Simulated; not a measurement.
System: C₄H₅GeS, net charge 0, doublet state. It need not be the lowest isomer of its formula. 
Geometry from a B3LYP-D3(BJ)/def2-TZVP optimisation:
```xyz
11

Ge    -1.6659     0.0347     0.3937
C      0.2531     0.0920     0.0902
C      1.1944     0.7202     0.8671
C      2.5382     0.5892     0.3906
C      2.5392    -0.1462    -0.7440
S      1.0189    -0.6882    -1.2696
H     -2.4201     0.6689    -0.7867
H     -2.1440    -1.4166     0.5652
H     -1.9298     0.8335     1.6797
H      0.9412     1.2686     1.7648
H      3.4078     1.0140     0.8684
```
Charge 0, spin multiplicity 2.

Basis-set convergence of Hartree-Fock and CCSD correlation energies (hartree) with the program. Correlated levels leave the core frozen unless marked. Open shells are spin-unrestricted. No spin-orbit coupling. Frozen are the shells of the preceding noble gas and the d and f shells that filled before the atom's block. Non-relativistic.

The UHF reference is spin-contaminated (<S^2> 0.39 over the pure value in the largest basis). 

| basis | functions | E(HF) | E(corr, CCSD) |
|---|---|---|---|
| def2-SVP | 131 | -2626.67968 | -0.76605 |
| def2-TZVPP | 284 | -2627.25490 | -0.92739 |
| def2-QZVPP | 537 | -2627.31437 | -0.97799 |

Extrapolating the two largest sets (X = 3 and 4) as X^-3: E(corr) = (64·(-0.97799) - 27·(-0.92739))/37 = -1.0149 Eh, an estimate of the basis-set limit. The largest set recovers 96.4 % of it, the smallest 75.5 %.
